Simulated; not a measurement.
C2H7FSi (`FCC[SiH3]`). Charge 0, multiplicity 1.

```xyz
11

F     1.251   -0.785   -1.375
C     0.980    0.490   -0.900
C    -0.395    0.534   -0.278
Si   -0.677   -0.769    1.055
H     1.755    0.736   -0.166
H     1.069    1.174   -1.748
H    -0.541    1.520    0.175
H    -1.163    0.427   -1.051
H    -0.776   -2.135    0.484
H     0.442   -0.730    2.035
H    -1.946   -0.461    1.769
```

(1) What are the harmonic wavenumbers in cm⁻¹ at PBE0-D4/def2-TZVP (finite differences of forces, unscaled)? (Estimate.)

(2) Is this a minimum?

(3) Give the ideal-gas thermochemistry at 298.15 K and 1 bar (rigid rotor, harmonic oscillator; point group C1, symmetry number 1).

(4) And at 400, 500, 600, 800 and 1000 K?

Results:

(1) Computed: 84, 146, 210, 423, 521, 610, 699, 820, 925, 943, 953, 963, 1000, 1098, 1207, 1225, 1313, 1413, 1431, 1512, 2217, 2222, 2245, 3045, 3053, 3090, 3107.

(2) Yes, all 27 modes are real.

(3) Zero-point energy 218.2 kJ/mol; H(298) − E = 236.2 kJ/mol; entropy 319.3 J/(mol·K), of which translation 163.2, rotation 107.0, vibration 49.1; G(298) − E = 141.0 kJ/mol. Modes under 100 cm⁻¹ are hindered rotations or soft bends, so the harmonic entropy is rough.

(4) 
| T (K) | H − E (kJ/mol) | S (J/mol/K) | G − E (kJ/mol) |
| --- | --- | --- | --- |
| 400 | 246.8 | 349.6 | 106.9 |
| 500 | 259.3 | 377.5 | 70.6 |
| 600 | 273.7 | 403.6 | 31.5 |
| 800 | 306.7 | 450.9 | -54.1 |
| 1000 | 344.0 | 492.5 | -148.5 |

Wall-clock times of runs on this molecule (11 atoms): PBE0-D4/def2-TZVP relaxation, 38 s; PBE0-D4/def2-TZVP vibrational analysis, 3.3 min. They ran on 2 threads of Arm Neoverse V1. The hosts were shared, and the program was a development build.
